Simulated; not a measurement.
Q: The table gives one normalised radial function P(r) = r R(r) (large component) of Fm73+ in [Ar] 3d9 (r in bohr). Method: Dirac Kohn-Sham, BLYP, spin-unpolarised, spherical densities, finite nucleus; open shells fill j = l - 1/2 first; Fermi nuclear charge, rms radius 5.89 fm (estimated from 0.836 A^(1/3) + 0.57 fm); computed with a radial shooting solver on a logarithmic mesh with Libxc functionals.

| r | P |
|---|---|
| 0.0006898 | 0.5944 |
| 0.0008561 | 0.6756 |
| 0.001063 | 0.7634 |
| 0.001319 | 0.8561 |
| 0.001637 | 0.9511 |
| 0.002031 | 1.0442 |
| 0.002521 | 1.1292 |
| 0.003129 | 1.1968 |
| 0.003883 | 1.2347 |
| 0.004819 | 1.2272 |
| 0.005981 | 1.1549 |
| 0.007423 | 0.9971 |
| 0.009213 | 0.7340 |
| 0.01143 | 0.3539 |
| 0.01419 | -0.1379 |
| 0.01761 | -0.7067 |
| 0.02186 | -1.2753 |
| 0.02713 | -1.7180 |
| 0.03367 | -1.8720 |
| 0.04179 | -1.5792 |
| 0.05186 | -0.7628 |
| 0.06437 | 0.4821 |
| 0.07989 | 1.8424 |
| 0.09915 | 2.8603 |
| 0.1231 | 3.1510 |
| 0.1527 | 2.6573 |
| 0.1895 | 1.7170 |
| 0.2352 | 0.8247 |
| 0.292 | 0.2797 |
| 0.3624 | 0.0625 |
| 0.4497 | 0.0085 |

Which n and l does it have? It may be an empty orbital.

A: n = 3, l = 0: the number of nodes gives n - l - 1 = 2, the rise at small r points to l (this Dirac orbital starts outside the nucleus as r^gamma with gamma = sqrt((l + 1)^2 - (Z/c)^2) = 0.68; the j = 1/2 orbital of l + 1 starts with the same power, but with a smaller coefficient, and then steepens), and the extent must fit the shell. The curve is that of 3s1/2. 3s1/2: eigenvalue -11958.2 eV, 2 radial nodes at r = 0.0134, 0.0596 bohr, <r> = 0.126 bohr, 90 % of the charge inside 0.187 bohr.

The calculation behind this took 0.06 s on one thread (processor not recorded).
